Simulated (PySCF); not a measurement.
Someone meant to run CASSCF(6,7)/def2-SVP in PySCF on HfO (SMILES [O]=[Hf]), singlet, geometry from GFN2-xTB (such geometries of metal compounds can be far from the true shape) (core potentials on Hf).

PySCF was given this input:
```python
from pyscf import gto, scf, mcscf
import numpy

mol = gto.M(
    atom='''
Hf   -0.00000000   -0.00000000   -0.17306247
O     0.00000000    0.00000000    1.55756225
''',
    basis='def2-svp',
    ecp={'Hf': 'def2-svp'},
    verbose=4,
)

mf = scf.RHF(mol)
mf.kernel()
mc = mcscf.CASSCF(mf, 7, 6)
mc.fix_spin_(ss=0.0)
mc.max_cycle_macro = 1
mc.kernel()
occ = numpy.linalg.eigvalsh(mc.fcisolver.make_rdm1(mc.ci, mc.ncas, mc.nelecas))[::-1]
ss = mc.fcisolver.spin_square(mc.ci, mc.ncas, mc.nelecas)[0]
print('natural occupations', occ.round(4), ' <S^2>', round(ss, 4))
```

Output, abridged:

```
CAS (3e+3e, 7o), ncore = 7, nvir = 32
max_cycle_macro = 1
max_cycle_micro = 4
conv_tol = 1e-07
conv_tol_grad = None
orbital rotation max_stepsize = 0.02
orbital rotation threshold for CI restart = 0.01
augmented hessian ah_max_cycle = 30
augmented hessian ah_conv_tol = 1e-12
augmented hessian ah_linear dependence = 1e-14
augmented hessian ah_level shift = 1e-08
augmented hessian ah_start_tol = 2.5
augmented hessian ah_start_cycle = 3
augmented hessian ah_grad_trust_region = 3
kf_trust_region = 3
kf_interval = 4
ci_response_space = 4
ci_grad_trust_region = 3
with_dep4 0
natorb = False
canonicalization = True
sorting_mo_energy = False
ao2mo_level = 2
internal_rotation = False
******** <class 'pyscf.fci.addons.SpinPenaltyFCISolver'> ********
max. cycles = 50
conv_tol = 1e-08
davidson only = True
linear dependence = 1e-12
level shift = 0.001
max iter space = 12
nroots = 1
pspace_size = 400
spin = None
CASCI E = -122.251830488857  S^2 = 0.0000000
Set conv_tol_grad to 0.000316228
macro iter   1 ( 21 JK    4 micro), CASSCF E = -122.258864941635  dE = -7.03445278e-03  S^2 = 0.0000000
               |grad[o]|=0.0117  |grad[c]|=0.00822  |ddm|=0.0306  |maxRot[o]|=0.314
1-step CASSCF not converged,   1 macro ( 21 JK   4 micro) steps
CASSCF canonicalization
Density matrix diagonal elements [1.99941513 1.99941513 1.89773784 0.03053052 0.03053052 0.01664368
 0.02572719]
CASSCF energy = -122.258864941635
CASCI E = -122.258864941635  E(CI) = -7.87967935444351  S^2 = 0.0000000
natural occupations [1.9994 1.9994 1.8979 0.0305 0.0305 0.0257 0.0165]  <S^2> 0.0
```

Question: Find the mistake and give the fix.

Answer: max_cycle_macro is too small. The run doesn't converge: `1-step CASSCF not converged,   1 macro ( 21 JK   4 micro) steps`. Mend: leave the default.
```diff
 mc.fix_spin_(ss=0.0)
-mc.max_cycle_macro = 1
 mc.kernel()
```
The mended run converges to -122.37030 Eh.
